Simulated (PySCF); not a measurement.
Choosing a molecule for a target property.

All species are isolated and taken at one optimised geometry, non-relativistic unless stated; the electronic structure was computed with PySCF and density fitting.

Dipoles, sizes and rotational constants follow the conformer. The torsions of the flexible species, by atom-mapped SMILES:
- `[CH:1]#[C:2][C:3]#[C:4][CH2:5][Si@@H:6]([PH2:7])[O:8][CH2:9][CH3:10]`: C4–C5–Si6–P7 62°, C5–Si6–O8–C9 -152°, Si6–O8–C9–C10 126°, H–P7–Si6–C5 -49°, H–P7–Si6–C5 -142°
- `[CH3:1][C:2]([CH3:3])([CH3:4])[CH2:5][C:6]([Cl:7])([Cl:8])[Cl:9]`: C1–C2–C5–C6 -159°, C2–C5–C6–Cl7 -169°
- `[CH2:1]=[CH:2][CH2:3][N:4]([C:5]([CH3:6])=[S:7])[CH:8]1[CH2:9][CH2:10]1`: C1–C2–C3–N4 -134°, C2–C3–N4–C5 -124°, C3–N4–C5–C6 174°, C3–N4–C8–C9 109°
- `[CH3:1][C:2]1=[C:3]([C:4]#[N:5])[CH2:6][O:7][C@@H:8]1[CH2:9][F:10]`: O7–C8–C9–F10 -75°

**Question.** Wanted: smallest rotational constant above 1 GHz (GFN2-xTB) and HOMO energy above -8 eV (PBE0/pcSseg-1), at GFN2-xTB geometries. Which candidate meets both?
A. `CC(C)(C)CC(Cl)(Cl)Cl`
B. `P[Si@H](CC#CC#C)OCC`
C. `C#Cc1nc(C)nnc1C`
D. `C=CCN(C(C)=S)C1CC1`
E. `CC=C=C=CC`

**Answer.** E. Computed values:
```
             species  smallest rotational constant  HOMO energy
 P[Si@H](CC#CC#C)OCC                     0.345 GHz     -7.02 eV
  C=CCN(C(C)=S)C1CC1                     0.613 GHz     -5.76 eV
CC(C)(C)CC(Cl)(Cl)Cl                     0.671 GHz     -8.62 eV
     C#Cc1nc(C)nnc1C                     0.781 GHz     -6.77 eV
           CC=C=C=CC                     1.243 GHz     -6.37 eV
```

**Question.** Wanted: dipole moment between 1 D and 3.3 D (PBE0/pcSseg-1) and HOMO–LUMO gap above 7 eV (PBE0/pcSseg-1), at GFN2-xTB geometries. Which candidate meets both?
A. `CC(C)(C)CC(Cl)(Cl)Cl`
B. `C#CC#CC[Si@@H](P)OCC`
C. `CC1=NN=CC(C#N)=C1C`
D. `C#Cc1nc(C)nnc1C`
E. `CC=C=C=CC`
F. `CC1=C(C#N)CO[C@@H]1CF`
G. `C=CCN(C(C)=S)C1CC1`

**Answer.** A. Computed values:
```
              species  dipole moment  HOMO–LUMO gap
            CC=C=C=CC         0.00 D        5.32 eV
 C#CC#CC[Si@@H](P)OCC         1.67 D        6.55 eV
 CC(C)(C)CC(Cl)(Cl)Cl         2.30 D        7.99 eV
      C#Cc1nc(C)nnc1C         2.96 D        4.40 eV
   CC1=NN=CC(C#N)=C1C         3.69 D        4.71 eV
CC1=C(C#N)CO[C@@H]1CF         4.45 D        6.07 eV
   C=CCN(C(C)=S)C1CC1         4.96 D        5.08 eV
```

Run times: 7 timed runs behind this (PBE0/pcSseg-1 NMR shielding; inputs of 14 to 23 atoms) took 19 to 70 s of wall time each (median 46 s), on one thread of various Arm Neoverse and Intel Xeon processors (where recorded). Some hosts were shared with other jobs.
